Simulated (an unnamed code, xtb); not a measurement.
# Relative energy of two isomers of CH7BrSi2

Structure X: `C[SiH2][SiH2]Br`, a singlet. Structure Y: `[SiH3]C[SiH2]Br`, a singlet. Both are isolated molecules in the gas phase, relaxed with PBE0-D3(BJ)/pcseg-1; each stands in its lowest conformer found.

Runs give these differences E(Y) − E(X): GFN2-xTB −6.1 kcal/mol; HF/STO-3G +3.3 kcal/mol (at GFN2-xTB geometries); r2SCAN-D4/def2-SVP −2.2 kcal/mol (at GFN2-xTB geometries).

Estimate E(Y) − E(X) at the level CCSD(T)/def2-SVP + ΔMP2/def2-TZVPP.

Calculated at CCSD(T)/def2-SVP + ΔMP2/def2-TZVPP: E(Y) − E(X) = −3.0 kcal/mol, so structure Y lies lower.

How the difference moves with the method:

| level | geometry | E(Y) − E(X) (kcal/mol) | departure from the last row (kcal/mol) | job, with rough time for the two |
| --- | --- | --- | --- | --- |
| GFN2-xTB | GFN2-xTB | −6.1 | −3.1 | optimisation |
| HF/STO-3G | GFN2-xTB | +3.3 | +6.3 | single point, 0.5 s |
| r2SCAN-D4/def2-SVP | GFN2-xTB | −2.2 | +0.8 | single point, 5.3 s |
| PBE0-D3(BJ)/pcseg-1 | PBE0-D3(BJ)/pcseg-1 | +1.3 | +4.3 | optimisation, 76 s |
| HF/def2-SVP | PBE0-D3(BJ)/pcseg-1 | −3.1 | −0.1 | part of the CCSD(T) run |
| MP2/def2-SVP | PBE0-D3(BJ)/pcseg-1 | −4.0 | −1.0 | part of the CCSD(T) run |
| CCSD(T)/def2-SVP | PBE0-D3(BJ)/pcseg-1 | −2.7 | +0.3 | single point |
| CCSD(T)/def2-SVP + ΔMP2/def2-TZVPP | PBE0-D3(BJ)/pcseg-1 | −3.0 |  | single point, 51 s |

As drawn, Y has 1 C–Si, 1 Si–H in place of 1 Si–Si, 1 C–H.

HF/STO-3G, PBE0-D3(BJ)/pcseg-1 put the two in the other order. The largest departure from CCSD(T)/def2-SVP + ΔMP2/def2-TZVPP is that of HF/STO-3G, 6.3 kcal/mol. The last row adds to CCSD(T) the change of the MP2 difference between the two basis sets, here −0.3 kcal/mol.

With harmonic frequencies from PBE0-D3(BJ)/pcseg-1 (ideal gas, rigid rotor, one conformer each, 298.15 K, 1 atm): on the last row, ΔE + ΔZPE = −4.1 kcal/mol. A mode under 50 cm⁻¹ makes harmonic enthalpies and free energies unreliable, so none is given.

The correlated steps freeze 20 core orbitals; the filled d shell of Br is correlated, in a basis made for valence electrons. Run with the unnamed code, xtb 6.7.1; the last row on 2 threads of Arm Neoverse V1 on a shared host.
